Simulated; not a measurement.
Calculated with an electronic-structure code (gas phase, PBE0-D4/def2-TZVP geometries, no zero-point term in ΔE). CCSD(T)/CBS is the MP2 limit (def2-TZVPP, def2-QZVPP) plus CCSD(T) − MP2 in def2-TZVPP, frozen cores. This one scheme is used for every species. DFT in def2-TZVPP. B3LYP here is the variant with VWN-RPA as its local correlation; programs differ in this. Each species was taken in one conformer, which may not be the lowest.

`CCCCNCCCC` + H₂S → `CCCS` + `CCCCNC`  (substitution at a C–C bond)

`CCCCNCCCC`:

Cartesian coordinates in Å:
```
C 3.181 0.097 -3.376
C 1.807 0.596 -2.964
C 1.272 -0.090 -1.718
C -0.113 0.412 -1.321
N -0.727 -0.209 -0.166
C -0.032 -0.011 1.090
C -0.849 -0.532 2.259
C -2.155 0.213 2.478
C -2.983 -0.369 3.610
H 3.163 -0.976 -3.588
H 3.542 0.606 -4.273
H 3.914 0.262 -2.582
H 1.099 0.449 -3.788
H 1.846 1.678 -2.790
H 1.226 -1.174 -1.887
H 1.976 0.062 -0.892
H -0.792 0.285 -2.172
H -0.064 1.491 -1.131
H -0.857 -1.200 -0.332
H 0.127 1.068 1.210
H 0.968 -0.475 1.115
H -1.059 -1.599 2.101
H -0.237 -0.480 3.167
H -1.932 1.266 2.687
H -2.727 0.203 1.546
H -3.251 -1.410 3.407
H -2.433 -0.351 4.556
H -3.912 0.188 3.756
```

H₂S:

Z-matrix (Å, degrees):
```
S
H 1 1.341
H 1 1.341 2 92.3
```

`CCCS`:

Z-matrix (Å, degrees):
```
C
C 1 1.517
H 1 1.094 2 111.2
H 1 1.092 2 111.2 3 -120.5
H 1 1.092 2 111.1 3 119.9
C 2 1.519 1 113.9 3 56.5
H 2 1.097 1 109.5 3 -64.0
H 2 1.094 1 109.9 3 179.1
S 6 1.814 2 115.3 1 66.1
H 6 1.092 2 110.3 1 -176.7
H 6 1.093 2 111.2 1 -58.3
H 9 1.342 6 97.6 2 -72.0
```

`CCCCNC`:

Z-matrix (Å, degrees):
```
C
C 1 1.519
H 1 1.092 2 111.4
H 1 1.095 2 111.3 3 -120.4
H 1 1.092 2 111.1 3 119.6
C 2 1.524 1 113.8 3 65.3
H 2 1.095 1 109.5 3 -173.2
H 2 1.094 1 109.2 3 -56.8
C 6 1.519 2 114.7 1 -60.3
H 6 1.097 2 109.2 1 177.3
H 6 1.096 2 109.7 1 61.6
N 9 1.447 6 111.8 2 -57.6
H 9 1.096 6 109.9 2 61.9
H 9 1.105 6 109.0 2 177.6
C 12 1.444 9 113.1 6 -178.6
H 12 1.013 9 109.4 6 -55.7
H 15 1.092 12 110.0 9 176.7
H 15 1.104 12 114.0 9 54.8
H 15 1.094 12 109.5 9 -65.4
```

| level | ΔE (kJ/mol) | difference from CCSD(T)/CBS |
| --- | --- | --- |
| r2SCAN-D4 | 10.5 | -3.4 |
| B3LYP-D4 | 9.2 | -4.7 |
| ωB97X-V | 12.7 | -1.2 |
| ωB97M-V | 12.7 | -1.2 |
| PBE | 7.1 | -6.8 |
| PBE0 | 9.8 | -4.1 |
| B3LYP | 9.2 | -4.7 |
| MP2/def2-TZVPP | 12.4 | -1.5 |
| SCS-MP2/def2-QZVPP | 11.5 | -2.4 |
| MP2/CBS(def2) | 10.6 | -3.3 |
| CCSD(T)/CBS | 13.9 | 0 |

Largest T1 diagnostic among the species: 0.009.

CCSD(T)/CBS has its own doubt, a few kJ/mol and more with outer-core shells, so smaller differences from it don't rank the levels.

Wall-clock times of runs on species here (3 to 28 atoms): PBE0-D4/def2-TZVPP single point (4 runs), 0.25 to 4.5 s each on 2 to 4 threads, plus one NVIDIA H100 GPU for 2 of the runs; PBE0-D4/def2-TZVP vibrational analysis, 2.9 s on 2 threads; CCSD(T)/def2-QZVPP single point, 8 s on 2 threads; CCSD(T)/def2-TZVPP single point (4 runs), 0.3 to 99 s each on 2 to 4 threads, plus one NVIDIA H100 GPU for 2 of the runs. They ran on AMD EPYC 7R13 or Intel Xeon Platinum 8488C (where recorded). Some hosts and some GPUs were shared with other jobs. The program was a development build.
